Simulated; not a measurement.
BeEt2(NCMe)2 (C8H16BeN2), relaxed as a singlet with RKS PBE-D4/def2-SVP, starting from the GFN2-xTB geometry. Force threshold 0.03 eV/Å.

Start:

Cartesian coordinates in Å:
```
Be 0.239 -0.217 -0.241
C 1.911 0.389 -0.609
C 2.245 1.715 0.072
H 2.068 0.528 -1.682
H 2.678 -0.331 -0.310
H 3.260 2.053 -0.162
H 1.555 2.496 -0.242
H 2.168 1.623 1.155
C -0.517 -1.745 -0.869
C -1.947 -1.970 -0.381
H 0.063 -2.628 -0.589
H -0.540 -1.766 -1.962
H -2.375 -2.897 -0.776
H -1.980 -2.026 0.706
H -2.594 -1.149 -0.688
N -0.822 1.039 -0.687
C -1.323 1.690 -1.489
C -1.937 2.488 -2.508
H -1.891 3.542 -2.237
H -2.979 2.192 -2.633
H -1.405 2.334 -3.446
N 0.139 -0.320 1.456
C 0.436 -0.810 2.450
C 0.814 -1.435 3.683
H -0.055 -1.525 4.335
H 1.581 -0.842 4.182
H 1.209 -2.428 3.471
```

```json
{"step": "1", "energy (eV)": "-11913.1721", "largest force component (eV/Å)": "1.997", "SCF passes": "23"}
{"step": "2", "energy (eV)": "-11913.4841", "largest force component (eV/Å)": "0.488", "SCF passes": "21"}
{"step": "3", "energy (eV)": "-11913.5234", "largest force component (eV/Å)": "0.390", "SCF passes": "22"}
{"step": "4", "energy (eV)": "-11913.5385", "largest force component (eV/Å)": "0.117", "SCF passes": "21"}
{"step": "5", "energy (eV)": "-11913.5526", "largest force component (eV/Å)": "0.160", "SCF passes": "21"}
{"step": "6", "energy (eV)": "-11913.5595", "largest force component (eV/Å)": "0.498", "SCF passes": "22"}
{"step": "7", "energy (eV)": "-11913.5648", "largest force component (eV/Å)": "0.269", "SCF passes": "23"}
{"step": "8", "energy (eV)": "-11913.5690", "largest force component (eV/Å)": "0.015", "SCF passes": "23"}
{"step": "9", "energy (eV)": "-11913.5717", "largest force component (eV/Å)": "0.034", "SCF passes": "21"}
{"step": "10", "energy (eV)": "-11913.5722", "largest force component (eV/Å)": "0.138", "SCF passes": "22"}
{"step": "11", "energy (eV)": "-11913.5729", "largest force component (eV/Å)": "0.055", "SCF passes": "23"}
{"step": "12", "energy (eV)": "-11913.5731", "largest force component (eV/Å)": "0.007", "SCF passes": "16"}
```

Force components are those of the run's own axes.

End:

```xyz
27

Be    0.3644   -0.3614   -0.3906
C     2.0184    0.1958   -0.7756
C     2.4856    1.5126   -0.1491
H     2.0923    0.2586   -1.8876
H     2.7155   -0.6277   -0.4897
H     3.5246    1.8148   -0.4234
H     1.8296    2.3651   -0.4392
H     2.4593    1.4739    0.9640
C    -0.3246   -1.8768   -1.0415
C    -1.7565   -2.2355   -0.6345
H     0.3690   -2.7024   -0.7531
H    -0.2507   -1.8180   -2.1537
H    -2.1368   -3.1917   -1.0672
H    -1.8608   -2.3338    0.4704
H    -2.4833   -1.4482   -0.9396
N    -0.7372    0.9392   -0.8171
C    -1.3897    1.7470   -1.3535
C    -2.1916    2.7437   -2.0392
H    -2.0591    3.7398   -1.5708
H    -3.2662    2.4731   -2.0044
H    -1.8803    2.8118   -3.1012
N     0.2326   -0.4378    1.3598
C     0.3249   -0.6899    2.4973
C     0.4538   -1.0192    3.9050
H    -0.5394   -1.0149    4.3974
H     1.1099   -0.2883    4.4196
H     0.8960   -2.0297    4.0173
```

By distances, no bond broke or formed. The bond that changes most is Be1–N16, from 1.70 to 1.76 Å (atoms count from 1).

The force fell under the threshold at step 8, but the optimiser went on and released 0.004 eV more. No frequencies were taken in this run, so the end may be a saddle point.

It took 27 s on 6 threads of Intel Xeon on a shared host.
